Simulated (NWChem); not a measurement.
CH7AlO3; SMILES of its parts OC.[AlH]([OH])[OH]

```xyz
12

Al     0.1360    -0.7987    -0.4625
H      0.2180    -1.2773    -1.9770
O      1.6082    -0.5243     0.3980
H      2.4680    -0.7755     0.0601
O     -1.2524    -1.2355     0.5045
H     -1.5714    -2.1115     0.7171
C      0.0411     2.1217     0.2078
O     -0.6618     0.9975    -0.3131
H     -0.6736     2.9171     0.4622
H      0.7076     2.4834    -0.5846
H      0.6473     1.8384     1.0798
H     -1.3625     0.6772     0.2930
```
Atoms are numbered in this order, from 1.

Results from NWChem. Pople sets run with spherical d functions. The geometry was optimised at PBE0/def2-SVP. Not confirmed as a minimum by frequencies. B3LYP is NWChem's, with the RPA form of VWN correlation. Total energies compare along this basis series because the functional is fixed.

```
level             basis functions  energy (Ha)  highest occupied level (eV)  orbital gap (eV)  dipole (D)  relative time
----------------  ---------------  -----------  ---------------------------  ----------------  ----------  -------------
B3LYP/STO-3G                   36    -503.9018                        -1.94              8.28        2.25              1
B3LYP/3-21G                    63    -507.7426                        -6.74              8.11        1.86              1
B3LYP/6-31G*                   88    -510.5193                        -7.21              8.20        2.02              3
B3LYP/6-31+G*                 108    -510.5441                        -7.62              7.37        1.93              5
B3LYP/6-311G**                140    -510.6527                        -7.43              7.91        1.96              5
B3LYP/6-311++G**              167    -510.6668                        -7.67              7.19        1.93             10
```

The last column is a rough cost ratio, cheapest run = 1.
